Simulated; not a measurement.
Program: an electronic-structure code.

Input:

```yaml
crystal:
  periodic: [false, false, false]
  atoms:
    - { symbol: Si, position_ang: [0.0, 0.0, 0.0] }
    - { symbol: "N", position_ang: [0.0, 0.0, 2.17] }
    - { symbol: H, position_ang: [-0.877, -0.2713, 2.7] }
    - { symbol: H, position_ang: [0.877, 0.2713, 2.7] }
    - { symbol: O, position_ang: [1.5842, 0.0, -0.5594] }
    - { symbol: H, position_ang: [1.9006, -0.9521, -0.6761] }
    - { symbol: O, position_ang: [-0.7913, 1.3709, -0.5594] }
    - { symbol: H, position_ang: [-1.7491, 1.1401, -0.7818] }
    - { symbol: H, position_ang: [-0.6877, -1.1914, -0.4862] }
    - { symbol: Cl, position_ang: [1.2744, 1.9219, 0.7662] }
    - { symbol: H, position_ang: [0.6908, 1.0418, 1.9357] }
basis:
  gaussian: { orbitals: def2-SVP }
hamiltonian:
  xc: { name: BHLYP }
neb:
  order_check: false
  images: 7
  f_tol: 0.05
  max_iterations: 60
  final_atoms:
    - { symbol: Si, position_ang: [0.0, 0.0, 0.0] }
    - { symbol: "N", position_ang: [0.0, 0.0, 2.17] }
    - { symbol: H, position_ang: [-0.877, -0.2713, 2.7] }
    - { symbol: H, position_ang: [0.877, 0.2713, 2.7] }
    - { symbol: O, position_ang: [1.5842, 0.0, -0.5594] }
    - { symbol: H, position_ang: [1.9006, -0.9521, -0.6761] }
    - { symbol: O, position_ang: [-0.7913, 1.3709, -0.5594] }
    - { symbol: H, position_ang: [-1.7491, 1.1401, -0.7818] }
    - { symbol: H, position_ang: [-0.6877, -1.1914, -0.4862] }
    - { symbol: Cl, position_ang: [1.2744, 1.9219, 0.7662] }
    - { symbol: H, position_ang: [0.6908, 1.0418, 1.9357] }
  initial_path:
    images:
      - { positions_ang: [[0.0, 0.0, 0.0], [0.0, 0.0, 2.17], [-0.877, -0.2713, 2.7], [0.877, 0.2713, 2.7], [1.5842, 0.0, -0.5594], [1.9006, -0.9521, -0.6761], [-0.7913, 1.3709, -0.5594], [-1.7491, 1.1401, -0.7818], [-0.6877, -1.1914, -0.4862], [1.2744, 1.9219, 0.7662], [0.6908, 1.0418, 1.9357]] }
      - { positions_ang: [[0.0, 0.0, 0.0], [0.0, 0.0, 2.17], [-0.877, -0.2713, 2.7], [0.877, 0.2713, 2.7], [1.5842, 0.0, -0.5594], [1.9006, -0.9521, -0.6761], [-0.7913, 1.3709, -0.5594], [-1.7491, 1.1401, -0.7818], [-0.6877, -1.1914, -0.4862], [1.2744, 1.9219, 0.7662], [0.6908, 1.0418, 1.9357]] }
      - { positions_ang: [[0.0, 0.0, 0.0], [0.0, 0.0, 2.17], [-0.877, -0.2713, 2.7], [0.877, 0.2713, 2.7], [1.5842, 0.0, -0.5594], [1.9006, -0.9521, -0.6761], [-0.7913, 1.3709, -0.5594], [-1.7491, 1.1401, -0.7818], [-0.6877, -1.1914, -0.4862], [1.2744, 1.9219, 0.7662], [0.6908, 1.0418, 1.9357]] }
      - { positions_ang: [[0.0, 0.0, 0.0], [0.0, 0.0, 2.17], [-0.877, -0.2713, 2.7], [0.877, 0.2713, 2.7], [1.5842, 0.0, -0.5594], [1.9006, -0.9521, -0.6761], [-0.7913, 1.3709, -0.5594], [-1.7491, 1.1401, -0.7818], [-0.6877, -1.1914, -0.4862], [1.2744, 1.9219, 0.7662], [0.6908, 1.0418, 1.9357]] }
      - { positions_ang: [[0.0, 0.0, 0.0], [0.0, 0.0, 2.17], [-0.877, -0.2713, 2.7], [0.877, 0.2713, 2.7], [1.5842, 0.0, -0.5594], [1.9006, -0.9521, -0.6761], [-0.7913, 1.3709, -0.5594], [-1.7491, 1.1401, -0.7818], [-0.6877, -1.1914, -0.4862], [1.2744, 1.9219, 0.7662], [0.6908, 1.0418, 1.9357]] }
      - { positions_ang: [[0.0, 0.0, 0.0], [0.0, 0.0, 2.17], [-0.877, -0.2713, 2.7], [0.877, 0.2713, 2.7], [1.5842, 0.0, -0.5594], [1.9006, -0.9521, -0.6761], [-0.7913, 1.3709, -0.5594], [-1.7491, 1.1401, -0.7818], [-0.6877, -1.1914, -0.4862], [1.2744, 1.9219, 0.7662], [0.6908, 1.0418, 1.9357]] }
      - { positions_ang: [[0.0, 0.0, 0.0], [0.0, 0.0, 2.17], [-0.877, -0.2713, 2.7], [0.877, 0.2713, 2.7], [1.5842, 0.0, -0.5594], [1.9006, -0.9521, -0.6761], [-0.7913, 1.3709, -0.5594], [-1.7491, 1.1401, -0.7818], [-0.6877, -1.1914, -0.4862], [1.2744, 1.9219, 0.7662], [0.6908, 1.0418, 1.9357]] }
      - { positions_ang: [[0.0, 0.0, 0.0], [0.0, 0.0, 2.17], [-0.877, -0.2713, 2.7], [0.877, 0.2713, 2.7], [1.5842, 0.0, -0.5594], [1.9006, -0.9521, -0.6761], [-0.7913, 1.3709, -0.5594], [-1.7491, 1.1401, -0.7818], [-0.6877, -1.1914, -0.4862], [1.2744, 1.9219, 0.7662], [0.6908, 1.0418, 1.9357]] }
      - { positions_ang: [[0.0, 0.0, 0.0], [0.0, 0.0, 2.17], [-0.877, -0.2713, 2.7], [0.877, 0.2713, 2.7], [1.5842, 0.0, -0.5594], [1.9006, -0.9521, -0.6761], [-0.7913, 1.3709, -0.5594], [-1.7491, 1.1401, -0.7818], [-0.6877, -1.1914, -0.4862], [1.2744, 1.9219, 0.7662], [0.6908, 1.0418, 1.9357]] }
```

Launched with:

```bash
$ dft run input.yaml --threads 4 --pin off --max-ram 5120MiB --backend cpu --events-out ev --progress --plain --runs-dir out
```

What happens?

The program refused the input.

```
Error: invalid value for `neb.final_atoms`: is identical to crystal.atoms — the two endpoints must differ for a path to exist
```
